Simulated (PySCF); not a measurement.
## Correlation energy of Zn (zinc, neutral)

[Ar] 3d10 4s1 5s1, high-spin 3S determinant (an excited configuration). Calculation: PySCF 2.14, in x2c-TZVPPall with one added diffuse shell each of s, p, d, f type (7s6p5d3f1g, 80 functions); the spin-free X2C one-electron Hamiltonian (Gaussian nucleus). Frozen: [Ar]; 12 electrons correlated.

```json
{"level": "CCSD", "correlation energy (mhartree)": "-420.20"}
{"level": "(T)", "correlation energy (mhartree)": "-12.50"}
{"level": "CCSD(T)", "correlation energy (mhartree)": "-432.70"}
```

Diagnostics: T1 = 0.014, D1 = 0.0468, largest double amplitude 0.050.

Is a single reference adequate?

Yes: T1 lies below 0.03 and no double amplitude reaches 0.07.
